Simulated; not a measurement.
Nb IV, 38 electrons, occupied as [Kr] 4d2 (the NIST ground configuration).

All-electron calculation, scalar-relativistic Kohn-Sham, PBE, spin-polarised, spherical densities, point nucleus; open shells are filled with parallel spins first (spin-orbit coupling, left out, can overturn this in heavy ions). Program: a radial shooting solver on a logarithmic mesh with Libxc functionals.

Energy parts (eV):
part                       energy
total                 -103892.397
kinetic                106974.669
electron-nucleus      -249124.105
Hartree                 41463.352
exchange-correlation    -3206.313

Orbitals (lengths in bohr, moments of r in powers of bohr; <r^-3> diverges for s and p1/2; r(90%) holds 90 % of the orbital's charge):
\begin{tabular}{lrrrrr}
orbital & occ. & eigenvalue (eV) & <r^4> & <r^-3> & r(90%) \\ \hline
1s down & 1 & -18839.87 & 7.987e-06 & - & 0.0646 \\
1s up & 1 & -18839.86 & 7.987e-06 & - & 0.0646 \\
2s up & 1 & -2662.455 & 0.001493 & - & 0.244 \\
2s down & 1 & -2662.223 & 0.001493 & - & 0.244 \\
2p up & 3 & -2380.639 & 0.001071 & 2346 & 0.224 \\
2p down & 3 & -2380.468 & 0.001071 & 2346 & 0.224 \\
3s up & 1 & -470.3204 & 0.07868 & - & 0.655 \\
3s down & 1 & -470.1995 & 0.07863 & - & 0.655 \\
3p up & 3 & -378.2147 & 0.08772 & 384.1 & 0.674 \\
3p down & 3 & -378.0788 & 0.08762 & 384.0 & 0.674 \\
3d up & 5 & -227.7286 & 0.1001 & 50.54 & 0.694 \\
3d down & 5 & -227.5135 & 0.09974 & 50.53 & 0.694 \\
4s up & 1 & -89.5395 & 3.347 & - & 1.67 \\
4s down & 1 & -88.1368 & 3.294 & - & 1.66 \\
4p up & 3 & -65.3079 & 5.348 & 53.99 & 1.88 \\
4p down & 3 & -63.7322 & 5.285 & 54.93 & 1.87 \\
4d up & 2 & -31.3417 & 20.11 & 4.177 & 2.63 \\
4d down & 0 & -29.6015 & 20.59 & 4.210 & 2.65 \\
5s up & 0 & -26.0160 & 107.9 & - & 3.98 \\
5s down & 0 & -24.6554 & 108.9 & - & 3.98 \\
5p up & 0 & -20.2576 & 193.1 & 9.049 & 4.60 \\
\end{tabular}

The highest occupied level is 4d up at -31.342 eV. Summed over all electrons, <r^2> = 25.18 bohr^2, which gives a Langevin (diamagnetic) susceptibility term of -19.9 x 10^-6 cm^3/mol. The density falls to 0.001 e/bohr^3 at r = 3.29 bohr. Spin moment in Bohr magnetons: 2.

Timing: the calculation behind this needed 0.28 s of wall time on one thread (processor not recorded).
